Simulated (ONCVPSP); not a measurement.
**PBE ONCV dataset for F (Z = 9), scalar-relativistic all-electron reference.**

```json
{
 "Element": "F (Z = 9)",
 "Generator": "ONCVPSP 4.0.1",
 "Type": "optimised norm-conserving Vanderbilt (ONCV)",
 "Functional": "PBE",
 "Relativity": "scalar-relativistic",
 "Frozen core": "[He]",
 "Valence charge": "7",
 "Reference configuration": "2s2 2p4 (charge +1)",
 "Partial waves": "2s: rc 0.75 bohr, ncon 4, nbas 9, qcut 10.7 1/bohr, 1 projector; 2p: rc 1.25 bohr, ncon 4, nbas 8, qcut 9 1/bohr, 2 projectors, debl 1.1 Ha",
 "Local potential": "polynomial inside 0.60 bohr (lpopt 5, dvloc0 -1 Ha)",
 "Core correction": "Teter function, fcfact 4.5, rcfact 1.5"
}
```

All-electron outer shells of the reference configuration (PBE, scalar-relativistic, ld1.x):

```json
{"shell": "1s", "level (eV)": "-684.12", "outermost node (bohr)": "–", "outermost maximum (bohr)": "0.11"}
{"shell": "2s", "level (eV)": "-47.39", "outermost node (bohr)": "0.24", "outermost maximum (bohr)": "0.75"}
{"shell": "2p", "level (eV)": "-28.31", "outermost node (bohr)": "–", "outermost maximum (bohr)": "0.68"}
```

(1) Estimate the cutoffs (Ha) at which the residual kinetic energy of the hardest occupied pseudo-wave falls to 1 and 0.1 mHa per electron.

(2) Does the potential have ghost states?

(3) Which valence shell sets the plane-wave cutoff?

(4) Tests: 2s2 2p5; 2s2 2p3; 2s2 2p2; 2s1 2p6. Which has the largest error in its energy relative to the reference configuration, and how large is it?

## Answers

(1) 51 Ha and 148 Ha.

(2) No bound ghost flagged; no localised positive-energy state flagged.

(3) 2s: 51 Ha for 1 mHa per electron, against 36 Ha for 2p.

(4) 2s2 2p2, with +542 meV (all-electron minus pseudo) on +99.02 eV.

The ONCVPSP run behind this needed 2.4 s (wall time) on one thread (processor not recorded).
